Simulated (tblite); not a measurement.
C6H11ClN (doublet state).
Z-matrix (Å and degrees, GFN2-xTB geometry), rows numbered from 1:
```
C 
N   1  1.3636
C   2  1.4461  1  118.80
C   2  1.3668  1  121.62  3   175.42
Cl  4  1.7653  2  113.77  1  -143.91
C   4  1.3439  2  129.03  1    36.48
C   6  1.4963  4  126.78  2     7.68
C   7  1.5300  6  111.43  4  -118.53
H   1  1.0692  2  118.64  3    12.18
H   1  1.0678  2  119.52  3  -160.46
H   3  1.0884  2  109.07  1   -27.17
H   3  1.0892  2  110.16  1  -146.98
H   3  1.0938  2  111.05  1    92.62
H   6  1.0791  4  117.69  2  -174.50
H   7  1.0944  6  108.17  4   122.38
H   7  1.0902  6  110.55  4     4.13
H   8  1.0875  7  110.26  6   -57.04
H   8  1.0875  7  110.60  6    62.61
H   8  1.0875  7  110.53  6  -177.11
```

Structure optimised with GFN2-xTB, isolated species. This method treats the open shell by occupation alone, without spin polarisation.

Take the most abundant isotopes and a rigid rotor. The values belong to one conformer with, in the numbering `[CH2:1][N:2]([CH3:3])/[C:4]([Cl:5])=[CH:6]\[CH2:7][CH3:8]`, H–C1–N2–C3 12° and -160°, C1–N2–C4–Cl5 -144°, C4–C6–C7–C8 -119°.

Give the principal moments of inertia and the rotational constants in GHz.

Ia = 216.02, Ib = 433.84, Ic = 600.82 u·Å²; 505379 MHz·u·Å²/I gives 2339, 1165 and 841.1 MHz, that is A = 2.3395, B = 1.1649, C = 0.8411 GHz.

What kind of rotor is it?

An asymmetric top: κ = (2 × 1165 − 2339 − 841.1)/(2339 − 841.1) = -0.57.

Is it planar, by Δ = Ic − Ia − Ib?

Not planar: Δ = Ic − Ia − Ib = -49.04 u·Å². For a rigid frame Δ = −2 Σ m c², so Σ m c² = 24.52 u·Å² lies off the ab plane: 9.33 from hydrogen and 15.20 from heavier atoms. The atom farthest from that plane is 1.61 Å away.

Give the other two planar moments, Paa and Pbb, and the rms extents of the mass along the axes.

Paa = Σ m a² = (Ib + Ic − Ia)/2 = 409.32 and Pbb = Σ m b² = (Ia + Ic − Ib)/2 = 191.50 u·Å². With the mass M = 132.06 u, the rms extents √(P/M) along a, b and c are 1.76, 1.20, 0.43 Å.

Give the coordinates in the principal-axis frame, origin at the centre of mass.

The sense of each axis is arbitrary; atoms in the order of the calculation.
```tsv
atom	mass (u)	a (Å)	b (Å)	c (Å)
C1	12.000	0.278	1.996	-0.552
N2	14.003	-0.575	1.084	-0.005
C3	12.000	-1.882	1.524	0.430
C4	12.000	-0.261	-0.245	0.054
Cl5	34.969	-1.644	-1.315	-0.187
C6	12.000	0.932	-0.823	0.274
C7	12.000	2.201	-0.137	0.670
C8	12.000	3.293	-0.330	-0.384
H9	1.008	0.041	3.035	-0.464
H10	1.008	1.094	1.660	-1.153
H11	1.008	-1.831	2.579	0.696
H12	1.008	-2.202	0.951	1.299
H13	1.008	-2.624	1.399	-0.364
H14	1.008	0.991	-1.898	0.194
H15	1.008	2.548	-0.575	1.611
H16	1.008	2.026	0.927	0.835
H17	1.008	3.472	-1.389	-0.552
H18	1.008	2.996	0.119	-1.330
H19	1.008	4.223	0.132	-0.060
```

For this open shell read J as N, the rotation without spin; fine and hyperfine splittings come on top. Its GFN2-xTB frequencies are all real (lowest 68 cm⁻¹). No vibrational averaging or centrifugal distortion is included, and the geometry carries the error of its method.

All values are computed, not measured.

Wall times with 19 atoms in the input: GFN2-xTB harmonic vibrations run, 0.81 s; GFN2-xTB geometry optimisation, 0.94 s. They ran on one thread of Arm Neoverse V1. Each time covers all that its run computed. The hosts were shared, so the times are rough.
